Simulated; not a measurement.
Reactions of dichlorosilane (DCS), Cl2H2Si.

Computed with an electronic-structure code on PBE0-D4/def2-TZVP structures; ΔE is electronic, products minus reactants. CBS: MP2 limit from def2 TZ/QZ plus the TZ coupled-cluster correction, frozen cores. This one scheme is used for every species, atoms too. Open shells (•) are unrestricted, without spin–orbit coupling. Bonds to Br, Ge are less sure, by a few kJ/mol each and by 10 to 20 or more in all where they break to atoms, as the def2 sets lack core-valence functions. Scalar relativity is left out up to krypton. Each species was taken in one conformer, which may not be the lowest.

```json
{"reaction": "`Cl[SiH2]Cl` + `[OH][GeH3]` → `Cl[SiH2][O][GeH3]` + HCl", "CCSD(T)/CBS(def2) (kJ/mol)": "-27"}
{"reaction": "`Cl[SiH2]Cl` + `F[C](F)F`• → `Cl[SiH]Cl`• + `FC(F)F`", "CCSD(T)/CBS(def2) (kJ/mol)": "?"}
{"reaction": "`Cl[SiH2]Cl` + `CCCCC(N)=O` → `N[SiH](Cl)Cl` + `CCCCC=O`", "CCSD(T)/CBS(def2) (kJ/mol)": "-38"}
{"reaction": "`Cl[SiH2]Cl` + H₂S → `S[SiH2]Cl` + HCl", "CCSD(T)/CBS(def2) (kJ/mol)": "36"}
{"reaction": "`Cl[SiH2]Cl` + `C[SiH](F)N[SiH](O)O` → `C[SiH](F)N[SiH](Cl)Cl` + `O[SiH2]O`", "CCSD(T)/CBS(def2) (kJ/mol)": "7"}
{"reaction": "`Cl[SiH2]Cl` + `BN[SiH2][SiH3]` → `BN([SiH2][SiH3])[SiH2]Cl` + HCl", "CCSD(T)/CBS(def2) (kJ/mol)": "38"}
{"reaction": "`Cl[SiH2]Cl` + `F[C@H](Cl)[Si@@H]1CO1` → `Cl[SiH2][SiH]1CO1` + `FC(Cl)Cl`", "CCSD(T)/CBS(def2) (kJ/mol)": "142"}
{"reaction": "`Cl[SiH2]Cl` + `O[SiH2][SiH2]Br` → `O[SiH2][SiH2][SiH2]Cl` + `ClBr`", "CCSD(T)/CBS(def2) (kJ/mol)": "?"}
{"reaction": "`Cl[SiH2]Cl` + `C[SiH2]C[SiH2]O` → `C[SiH2][SiH](Cl)Cl` + `C[SiH2]O`", "CCSD(T)/CBS(def2) (kJ/mol)": "3"}
{"reaction": "`Cl[SiH2]Cl` + H• → `Cl[SiH]Cl`• + H₂", "CCSD(T)/CBS(def2) (kJ/mol)": "?"}
```

**Question.** Fill in the missing values. (An estimate is asked.)

**Answer.** The calculation gave: `Cl[SiH2]Cl` + `F[C](F)F`• → `Cl[SiH]Cl`• + `FC(F)F`: -70.7 kJ/mol; `Cl[SiH2]Cl` + `O[SiH2][SiH2]Br` → `O[SiH2][SiH2][SiH2]Cl` + `ClBr`: +320.8 kJ/mol; `Cl[SiH2]Cl` + H• → `Cl[SiH]Cl`• + H₂: -52.5 kJ/mol.

Largest T1 diagnostic: 0.014, for `F[C](F)F`•.

Wall-clock times of runs on species here (2 to 18 atoms): PBE0-D4/def2-TZVP relaxation (27 runs), 0.15 s to 5.7 min each on 2 to 4 threads, plus one NVIDIA H100 GPU for 6 of the runs; PBE0-D4/def2-TZVP vibrational analysis (19 runs), 0.15 s to 7.6 min each on 2 to 4 threads. They ran on various AMD EPYC, Arm Neoverse and Intel Xeon processors (where recorded). Some hosts and some GPUs were shared, and the program was a development build.
